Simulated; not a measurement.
Reactions of `[NH2][AlH][CH]=S`.

Program: an electronic-structure code. Geometries: PBE0-D4/def2-TZVP. ΔE: electronic, gas phase. CCSD(T)/CBS adds triple-zeta CCSD(T) − MP2 to the extrapolated MP2 energy (def2 sets, frozen cores). This one scheme is used for every species, atoms too. Open shells (•) are unrestricted, without spin–orbit coupling. Spin–orbit coupling would lower the free atoms: a little for Al, C, S. For Br outer-core shells are correlated without core-valence functions, so the limit isn't a true one: a few kJ/mol of doubt a bond, and 10 to 20 or more in all where bonds break to atoms. Scalar relativity is left out up to krypton. One conformer a species, not always the lowest.

(1) Order these by ΔE at CCSD(T)/CBS, lowest first. (An estimate is asked.)
A. `[NH2][AlH][CH]=S` + HBr → `[NH2][AlH][Br]` + `C=S`
B. `[NH2][AlH][CH]=S` + `O[SiH2]C(F)Cl` → `[NH2][AlH][SiH2]O` + `FC(Cl)C=S`
C. `[NH2][AlH][CH]=S` → Al• + C• + 4 H• + N• + S•
D. `[NH2][AlH][CH]=S` + `C#CB(C)CCl` → `C#[C][AlH][NH2]` + `CB(C=S)CCl`
E. `[NH2][AlH][CH]=S` + `C=N` → `C=[N][AlH][NH2]` + `C=S`
F. `[NH2][AlH][CH]=S` → `[AlH2]/[N]=C\S`
G. `[NH2][AlH][CH]=S` + H₂O → `[OH][AlH][CH]=S` + NH₃

Largest T1 diagnostic: 0.018, for Al•.

Results:

(1) A (-1.65 eV), E (-0.57 eV), G (-0.43 eV), D (-0.27 eV), B (+0.30 eV), F (+0.46 eV), C (+27.62 eV).

Wall times of runs on species here (2 to 12 atoms): PBE0-D4/def2-TZVP relaxation (16 runs), 0.8 s to 3.1 min each; PBE0-D4/def2-TZVP vibrational analysis (14 runs), 0.8 s to 4.4 min each. They ran on 2 to 4 threads of various AMD EPYC, Arm Neoverse and Intel Xeon processors (where recorded). Some hosts were shared with other jobs. The program was a development build.
